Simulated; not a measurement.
Isomers of C₂H₇B₂F, relaxed with PBE0-D4/def2-TZVP; electronic energies, one conformer each and not always the lowest. Functionals use def2-TZVPP; CBS adds triple-zeta CCSD(T) − MP2 to the MP2 limit of def2-TZVPP and def2-QZVPP.

Q: Order them by energy at frozen-core CCSD(T)/CBS, lowest first. (Best estimate.)
A. `BC(B)(C)F`
B. `BCB(C)F`
C. `BC(B)CF`
D. `BC(F)BC`
E. `CBB(C)F`

A: B (0.0 kJ/mol), E (48.6 kJ/mol), D (254.1 kJ/mol), C (287.3 kJ/mol), A (312.7 kJ/mol).

Q: How do ωB97M-V, B3LYP, MP2/CBS(def2), PBE-D4 place them (kJ/mol, against `BCB(C)F`)? (Estimate.)

A: the program gave:
```
     isomer  ωB97M-V  B3LYP  MP2/CBS(def2)  PBE-D4
  `BC(B)CF`    287.5  287.1          294.2   285.5
`BC(B)(C)F`    306.6  314.9          316.1   291.2
  `BC(F)BC`    248.7  245.0          262.9   241.0
  `CBB(C)F`     50.9   42.1           54.0    42.3
```

B3LYP here is the variant with VWN-RPA as its local correlation; programs differ in this.

Wall-clock times of runs on species here (12 atoms): PBE-D4/def2-TZVPP single point (5 runs), 1.9 to 3.3 s each; PBE0-D4/def2-TZVP vibrational analysis, 2.4 min. They ran on 4 threads of Arm Neoverse V1 or Arm Neoverse V2 (where recorded). Some hosts were shared with other jobs. The program was a development build.
